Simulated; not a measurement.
`C#C[SiH2][GeH3]` + NH₃ → `C#C[SiH2]N` + GeH₄ at 400 K and 1 bar (cleavage of the Si–Ge bond).

Isolated molecules relaxed with PBE0-D4/def2-TZVP; ΔE leaves out vibrations. CCSD(T)/CBS is the MP2 limit (def2-TZVPP, def2-QZVPP) plus CCSD(T) − MP2 in def2-TZVPP, frozen cores. This one scheme is used for every species. For Ge outer-core shells are correlated without core-valence functions, which leaves a few kJ/mol of doubt a bond. Scalar relativity is left out up to krypton. One conformer a species, not always the lowest.

| species | CCSD(T)/CBS energy (Eh) | H − E (kJ/mol) | S (J/(mol·K)) |
| --- | --- | --- | --- |
| `C#C[SiH2][GeH3]` | -2444.83967 | 190.0 | 389.7 |
| NH₃ | -56.50880 | 104.2 | 203.1 |
| `C#C[SiH2]N` | -422.86577 | 192.7 | 344.9 |
| GeH₄ | -2078.49493 | 93.6 | 231.8 |

H − E and S are ideal-gas, rigid-rotor, harmonic terms from PBE0-D4/def2-TZVP, for one conformer and one mirror image of each species. 1 Eh = 2625.50 kJ/mol, R = 8.31446 J/(mol·K).

By hand: ΔE, ΔH, ΔS and ΔG.

ΔE = (-422.86577) + (-2078.49493) − (-2444.83967) − (-56.50880) = -0.01223 Eh = -32.1 kJ/mol. Δ(H − E) = 192.7 + 93.6 − 190.0 − 104.2 = -7.9, so ΔH = -40.0 kJ/mol. ΔS = 344.9 + 231.8 − 389.7 − 203.1 = -16.1 J/(mol·K). ΔG = -40.0 − 400 × (-16.1)/1000 = -33.6 kJ/mol.

By hand: the equilibrium constant, and the temperature at which ΔG would vanish if ΔH and ΔS stayed fixed.

log₁₀ K = −ΔG/(RT ln 10) = 4.4. ΔG = 0 at ΔH/ΔS = 2484 K, though so small a ΔS makes that figure unsure.

ΔH outweighs TΔS. A doubt of 5 kJ/mol in ΔE shifts log₁₀ K by 0.7 here. Other conformers and mirror images would add mixing entropy, several J/(mol·K) or more a flexible species. These are equilibria of isolated gas molecules and say nothing of rates. Largest T1 diagnostic: 0.013 (customary marks: 0.02 for closed shells, 0.045 for open ones).

Wall times of runs on species here (4 to 10 atoms): PBE0-D4/def2-TZVPP single point (4 runs), 0.46 to 4.7 s each on 2 to 4 threads; CCSD(T)/def2-QZVPP single point (2 runs), 10 to 33 s each on 2 threads; MP2/def2-QZVPP single point (2 runs), 26 to 34 s each on 2 to 4 threads; PBE0-D4/def2-TZVP vibrational analysis (4 runs), 7.5 s to 2.8 min each on 2 to 4 threads. They ran on various AMD EPYC, Arm Neoverse and Intel Xeon processors (where recorded). Some hosts were shared, so the times are rough. The program was a development build.
